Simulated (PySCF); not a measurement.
C4H9O2, doublet, geometry from GFN2-xTB.

Here is a job for PySCF.
```python
from pyscf import gto, scf, mp

mol = gto.M(
    atom='''
C     2.56077104   -0.83382252   -0.05187536
O     1.35874343   -0.35585529   -0.59420775
C     0.30458062   -0.28318667    0.27212290
C    -0.91837553    0.40750290   -0.20562298
C    -2.15757524   -0.49024854   -0.06860859
O    -1.08228391    1.59694883    0.56456414
H     2.45262647   -1.86511095    0.30352293
H     2.89549161   -0.20751073    0.78234991
H     3.29918709   -0.80187133   -0.85140078
H     0.49407065   -0.37188146    1.32892922
H    -0.77188196    0.66632212   -1.26581658
H    -3.04377857    0.02369395   -0.43826528
H    -2.30860226   -0.74749979    0.97697382
H    -2.01885023   -1.40248152   -0.64118067
H    -1.94634439    1.97612048    0.36594070
''',
    basis='sto-3g',
    spin=1,
    verbose=4,
)

mf = scf.UHF(mol)
mf.kernel()

pt = mp.MP2(mf)
pt.kernel()
print('E(MP2) = %.10f' % pt.e_tot)
```

Task: What does this run give for the SCF-reference HOMO energy, SCF-reference dipole moment, SCF-reference Mulliken (on the basis functions themselves) charges in atom order, number of basis functions, SCF-reference <S^2>?

Result: 
```
Property                                                                                                                                                                                                                    Value
--------------------------------------------------------------------------------  -----------------------------------------------------------------------------------------------------------------------------------------------
SCF-reference HOMO energy                                                                                                                                                                                                -6.67 eV
SCF-reference dipole moment                                                                                                                                                                                                0.98 D
SCF-reference Mulliken (on the basis functions themselves) charges in atom order  C1 -0.05, O2 -0.25, C3 0.05, C4 0.07, C5 -0.19, O6 -0.31, H7 0.06, H8 0.06, H9 0.08, H10 0.05, H11 0.06, H12 0.06, H13 0.06, H14 0.07, H15 0.18
number of basis functions                                                                                                                                                                                                      39
SCF-reference <S^2>                                                                                                                                                                                                         0.761
```

These values belong to the state on which the SCF converged, which isn't shown to be the lowest.
